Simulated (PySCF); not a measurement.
Solvent effects on NMR parameters

Numbering as in the mapped SMILES `[CH3:1][C@@H:2]1[O:3][CH2:4][CH2:5][C:6](=[O:7])[C@@H:8]1[F:9]` (H(Xn): hydrogen on atom n). Ha(C4), Ha(C5) are cis to C1 on the ring; Hb(C4), Hb(C5) are trans to C1 on the ring.

GIAO PBE0/pcSseg-1 in PySCF 2.14.0 with density-fitted response routines on one PBE0-D3(BJ)/def2-SVP conformer, non-relativistic, equivalent nuclei averaged. Solvents enter as an IEF-PCM continuum (chloroform with ε = 4.7, dichloromethane with ε = 8.9) around the gas-phase geometry. Shifts are referred to TMS, CFCl3 computed in the same medium.

Gas phase, δ in ppm: C6 209.8, C8 96.2, C2 79.7, C4 70.1, C5 42.8, C1 18.2, F9 -227.9, Ha(C4) 4.23, H(C8) 3.86, Hb(C4) 3.39, Ha(C5) 3.18, H(C2) 3.13, Hb(C5) 1.88, H(C1) 1.44. Dipole moment 1.86 D.

Q: How does each δ change in the continuum?

A: 
| atoms | environment | Δδ, chloroform | Δδ, dichloromethane |
| --- | --- | --- | --- |
| C6 | ketone carbonyl carbon | +5.3 | +6.3 |
| C8 | sp3 CH bonded to F, α to a carbonyl | +1.1 | +1.3 |
| C2 | sp3 CH bonded to O | +0.7 | +0.8 |
| C4 | sp3 CH2 bonded to O | +0.7 | +0.8 |
| C5 | sp3 CH2 α to a carbonyl | +1.3 | +1.6 |
| C1 | methyl carbon | +0.3 | +0.3 |
| F9 | fluorine on an sp3 carbon | -2.0 | -2.4 |
| Ha(C4) | hydrogen on an sp3 CH2 bonded to O | +0.11 | +0.12 |
| H(C8) | hydrogen on an sp3 CH bonded to F, α to a carbonyl | +0.19 | +0.24 |
| Hb(C4) | hydrogen on an sp3 CH2 bonded to O | +0.16 | +0.20 |
| Ha(C5) | hydrogen on an sp3 CH2 α to a carbonyl | +0.08 | +0.08 |
| H(C2) | hydrogen on an sp3 CH bonded to O | +0.22 | +0.27 |
| Hb(C5) | hydrogen on an sp3 CH2 α to a carbonyl | +0.15 | +0.18 |
| H(C1) | hydrogen on a methyl carbon | +0.02 | +0.01 |

Changes are relative to the gas phase. The dipole moment becomes 2.18 D in chloroform, 2.23 D in dichloromethane.

Q: Which nuclei move most (in ppm), and what does the model miss?

A: C6 (ketone carbonyl carbon, +6.3 ppm) in dichloromethane. A continuum only polarises the solute; specific hydrogen bonds, the anisotropy of aromatic solvents and changes of geometry or conformer are outside it.

Time and hardware: 3 timed runs behind this (PBE0/pcSseg-1 NMR shielding; inputs of 18 atoms) took 58 to 73 s of wall time each, on one thread of Arm Neoverse N1. The hosts were shared with other jobs, which can slow a run.
